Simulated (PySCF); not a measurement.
**Basis-set dependence of population analyses: `CCO[BH2-][NH3+]`**

Species: C2H10BNO.
Bonds: C1–C2, C2–O3, O3–B4, B4–N5. Hydrogens: H6, H7, H8 on C1; H9, H10 on C2; H11, H12 on B4; H13, H14, H15 on N5.

PBE0 throughout (PySCF), one geometry, spherical d and f functions. The structure is a single PBE0-D3(BJ)/def2-SVP conformer in the gas phase; no vibrational or solvent corrections. Atoms taken as equivalent share a column and are averaged. The first 7 of 9 kinds of atom are listed.

Mulliken charges (e):

```
        basis  functions      C1      C2      O3      B4      N5  H6/H7/H8  H9/H10
       STO-3G         35  -0.236  -0.031  -0.306  +0.134  -0.415    +0.076  +0.047
        6-31G         65  -0.488  -0.038  -0.592  +0.380  -0.871    +0.162  +0.121
     pcSseg-0         65  -0.644  -0.127  -0.702  +0.283  -0.813    +0.224  +0.190
       6-31G*         90  -0.534  -0.045  -0.483  +0.251  -0.883    +0.170  +0.119
      cc-pVDZ        120  -0.085  +0.081  -0.280  -0.005  +0.031    +0.039  +0.004
     def2-SVP        120  -0.084  +0.154  -0.345  -0.003  -0.051    +0.038  -0.003
6-311+G(2d,p)        195  -0.536  -0.050  -0.465  +0.220  -0.658    +0.143  +0.102
  aug-cc-pVDZ        205  +0.354  +0.963  -0.646  -0.836  -0.063    -0.129  -0.332
    def2-TZVP        215  -0.337   0.000  -0.341  -0.105  -0.435    +0.112  +0.064
     IGLO-III        275  -0.346  -0.040  -0.454  +0.227  -0.553    +0.113  +0.076
      cc-pVTZ        290  -0.284  +0.059  -0.305  -0.114  -0.032    +0.090  +0.035
     pcSseg-2        320  -0.072  +0.226  -0.559  +0.302  -0.200    +0.023  -0.014
```

IAO charges (e):

```
        basis  functions      C1      C2      O3      B4      N5  H6/H7/H8  H9/H10
       STO-3G         35  -0.401  -0.120  -0.318  -0.049  -0.389    +0.132  +0.096
        6-31G         65  -0.431  -0.056  -0.448  -0.023  -0.472    +0.145  +0.102
     pcSseg-0         65  -0.428  -0.051  -0.437  -0.033  -0.442    +0.143  +0.101
       6-31G*         90  -0.415  -0.020  -0.463  +0.005  -0.456    +0.137  +0.092
      cc-pVDZ        120  -0.413  -0.018  -0.458  -0.016  -0.446    +0.136  +0.092
     def2-SVP        120  -0.403  -0.015  -0.458  -0.011  -0.437    +0.133  +0.090
6-311+G(2d,p)        195  -0.425  -0.025  -0.476  -0.011  -0.470    +0.142  +0.098
  aug-cc-pVDZ        205  -0.424  -0.024  -0.473  -0.015  -0.465    +0.141  +0.097
    def2-TZVP        215  -0.426  -0.023  -0.476  -0.007  -0.470    +0.141  +0.097
     IGLO-III        275  -0.427  -0.025  -0.476  -0.009  -0.472    +0.142  +0.098
      cc-pVTZ        290  -0.427  -0.023  -0.473  -0.008  -0.470    +0.142  +0.097
     pcSseg-2        320  -0.426  -0.023  -0.476  -0.006  -0.471    +0.141  +0.097
```

Hirshfeld charges (e):

```csv
basis,functions,C1,C2,O3,B4,N5,H6/H7/H8,H9/H10
STO-3G,35,-0.047,+0.058,-0.225,+0.022,-0.007,+0.013,-0.009
6-31G,65,-0.106,+0.016,-0.239,+0.014,-0.064,+0.034,+0.013
pcSseg-0,65,-0.109,+0.017,-0.220,+0.007,-0.062,+0.034,+0.013
6-31G*,90,-0.108,+0.011,-0.225,+0.011,-0.065,+0.034,+0.013
cc-pVDZ,120,-0.120,+0.002,-0.202,+0.012,-0.083,+0.035,+0.015
def2-SVP,120,-0.122,+0.004,-0.210,+0.009,-0.082,+0.036,+0.017
"6-311+G(2d,p)",195,-0.126,-0.008,-0.226,+0.033,-0.103,+0.039,+0.022
aug-cc-pVDZ,205,-0.134,-0.010,-0.219,+0.029,-0.110,+0.040,+0.023
def2-TZVP,215,-0.129,-0.007,-0.219,+0.027,-0.104,+0.039,+0.021
IGLO-III,275,-0.133,-0.010,-0.220,+0.029,-0.111,+0.040,+0.022
cc-pVTZ,290,-0.129,-0.006,-0.214,+0.025,-0.104,+0.039,+0.020
pcSseg-2,320,-0.134,-0.011,-0.220,+0.029,-0.111,+0.040,+0.022
```

Some averages cover members that differ in this geometry, most widely: H9/H10, Mulliken in 6-311+G(2d,p) +0.073 to +0.131; H9/H10, Mulliken in IGLO-III +0.047 to +0.104; H9/H10, Mulliken in pcSseg-2 -0.042 to +0.015; H9/H10, Mulliken in def2-TZVP +0.037 to +0.091 e.

Task: Which scheme is steadiest as the basis changes?

Result: Largest range over the bases for any column: Hirshfeld 0.10 e, IAO 0.16 e, Mulliken 1.22 e. Hirshfeld charges move least and Mulliken charges most, counted in e. Without the minimal STO-3G basis the ranges are Hirshfeld 0.05, IAO 0.04, Mulliken 1.22 e.

Task: How much do the charges still move between the two largest bases, cc-pVTZ and pcSseg-2?

Result: At most, over all atoms: Mulliken 0.416 e, IAO 0.003 e, Hirshfeld 0.007 e.

Task: What do the same runs give for the total energy, the frontier levels and the dipole moment?

Result: 
| basis | energy (Eh) | HOMO (eV) | LUMO (eV) | μ (D) |
| --- | --- | --- | --- | --- |
| STO-3G | -233.8110 | -2.88 | 8.05 | 5.72 |
| 6-31G | -236.7371 | -6.49 | 1.11 | 5.64 |
| pcSseg-0 | -236.2660 | -6.66 | 0.74 | 5.72 |
| 6-31G* | -236.8008 | -6.56 | 1.25 | 5.34 |
| cc-pVDZ | -236.8215 | -6.67 | 0.67 | 5.29 |
| def2-SVP | -236.6400 | -6.74 | 0.64 | 5.38 |
| 6-311+G(2d,p) | -236.8873 | -6.93 | -0.55 | 5.07 |
| aug-cc-pVDZ | -236.8413 | -6.91 | -0.76 | 5.01 |
| def2-TZVP | -236.9050 | -6.91 | 0.06 | 5.11 |
| IGLO-III | -236.9140 | -6.92 | -0.22 | 5.05 |
| cc-pVTZ | -236.9009 | -6.88 | 0.15 | 5.10 |
| pcSseg-2 | -236.9088 | -6.94 | -0.32 | 5.10 |

The dipole is fixed by the density alone, so its range of 0.71 D shows that the density itself changes with the basis, not only its division among atoms.

Cost: 12 timed runs behind this (inputs of 15 atoms) took 2.7 to 52 s of wall time each (median 16 s), on one thread of Arm Neoverse V1 or Arm Neoverse V2. Of these: PBE0/STO-3G NMR shielding, 2.7 s; PBE0/pcSseg-0 NMR shielding, 5.4 s; PBE0/def2-SVP NMR shielding, 10 s; PBE0/aug-cc-pVDZ NMR shielding, 25 s; PBE0/IGLO-III NMR shielding, 37 s; PBE0/pcSseg-2 NMR shielding, 52 s. The times give a sense of scale, and aren't a controlled comparison. The hosts were shared with other jobs.
